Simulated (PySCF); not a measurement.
Isomers of C3H3FN2OS, one GFN2-xTB conformer each. Single-point energies are computed at PBE0/pcSseg-1 (PySCF, gas phase, no added dispersion term), electronic only.

Question: Rank them by PBE0/pcSseg-1 energy, lowest first (kJ/mol).
A. `[CH3:1][O:2][c:3]1[n:4][n:5][s:6][c:7]1[F:8]` with C1–O2–C3–N4 0°
B. `[CH3:1][S:2][c:3]1[n:4][n:5][c:6]([F:7])[o:8]1` with C1–S2–C3–N4 0°
C. `[CH3:1][O:2][c:3]1[n:4][s:5][c:6]([F:7])[n:8]1` with C1–O2–C3–N4 180°

Answer: C (0.0), B (52.8), A (145.6).

As drawn, the highest has an N–N linkage, which the lowest lacks. GFN2-xTB itself gives, in the same order: 0.0, 58.1, 111.1. Both levels put the same isomer lowest; measured from each level's own lowest isomer, the values differ by up to 34.5 kJ/mol (COc1nnsc1F: 111.1 against 145.6).

Q: Which frontier levels, dipoles and rotational constants go with these structures?

A: 
```json
{"SMILES": "COc1nsc(F)n1", "HOMO (eV, PBE0/pcSseg-1)": "-7.28", "LUMO (eV)": "-1.15", "dipole (D)": "1.61", "A, B, C (MHz)": "3492, 1370, 990.3"}
{"SMILES": "CSc1nnc(F)o1", "HOMO (eV, PBE0/pcSseg-1)": "-7.09", "LUMO (eV)": "-0.49", "dipole (D)": "2.74", "A, B, C (MHz)": "5721, 1043, 887.2"}
{"SMILES": "COc1nnsc1F", "HOMO (eV, PBE0/pcSseg-1)": "-7.16", "LUMO (eV)": "-1.66", "dipole (D)": "1.10", "A, B, C (MHz)": "3105, 1526, 1030"}
```

Timing: 3 timed runs behind this (PBE0/pcSseg-1 NMR shielding; inputs of 11 atoms) needed 18 to 51 s of wall time each, on one thread of Arm Neoverse V2 (where recorded). Some hosts were shared with other jobs.
